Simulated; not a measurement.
Relaxations of different proposals for one formula. CH9NSi2. Multiplicity 1 throughout.

A. C[Si@H](N)[SiH3]
B. C[SiH2][SiH2]N
C. C[SiH2]N[SiH3]
D. CN[SiH2][SiH3]
E. CN([SiH3])[SiH3]

Q: Pick the start whose final structure lies lowest (PBE0/def2-TZVP, restricted).

A: C (final structure: same bonds; C1).

```csv
,first stationary point,final structure,point group,ΔE (kcal/mol)
A,minimum,same bonds,C1,11.3
B,minimum,same bonds,C1,13.1
C,minimum,same bonds,C1,0.0
D,minimum,same bonds,C1,30.4
E,minimum,same bonds,Cs,20.7
```

ΔE is the electronic energy of the final structure above the lowest one found. Bonds are judged by distance (1.2 times the sum of covalent radii, 1.32 for bridging hydrogen, 1.5 where pieces are held stiffly; atoms across a flat four-ring of two O, N, S or halogen bridges, and doubly bridged s-block atoms, are not joined). These are local relaxations, not a global search. Each isomer stands in the conformation that its start led to.
